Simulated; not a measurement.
Problem. Rn4+, 82 electrons, occupied as [Xe] 4f14 5d9 6s2 6p3 (not the ground configuration). Method: Dirac Kohn-Sham, OLYP, spin-unpolarised, spherical densities, point nucleus; open shells fill j = l - 1/2 first; computed with a radial shooting solver on a logarithmic mesh with Libxc functionals.

Spin-orbit splittings of the eigenvalues, e(l+1/2) - e(l-1/2), with zeta = 2 splitting/(2l+1) and mean radii in bohr:

| shell | occ. | splitting (eV) | zeta (eV) | <r> j=l-1/2 | <r> j=l+1/2 |
|---|---|---|---|---|---|
| 2p | 6 | 2751 | 1834 | 0.05102 | 0.06045 |
| 3p | 6 | 622.5 | 415.0 | 0.1532 | 0.1703 |
| 3d | 10 | 130.4 | 52.17 | 0.1474 | 0.1526 |
| 4p | 6 | 156.7 | 104.5 | 0.3561 | 0.3913 |
| 4d | 10 | 29.23 | 11.69 | 0.3919 | 0.4029 |
| 4f | 14 | 7.085 | 2.024 | 0.4033 | 0.4091 |
| 5p | 6 | 33.28 | 22.19 | 0.8067 | 0.8882 |
| 5d | 9 | 4.671 | 1.868 | 1.032 | 1.063 |
| 5f | 0 | 0.3226 | 0.09217 | 1.924 | 1.956 |
| 6p | 3 | 5.684 | 3.790 | 1.909 | 2.100 |
| 6d | 0 | ? | ? | 2.795 | 2.863 |
| 7p | 0 | 1.562 | 1.041 | 3.902 | 4.123 |

Estimate the 6d splitting.

Solution. 0.6076 eV (zeta = 0.2430 eV).

Cost: the run behind this took 0.29 s of wall time on one thread (processor not recorded).
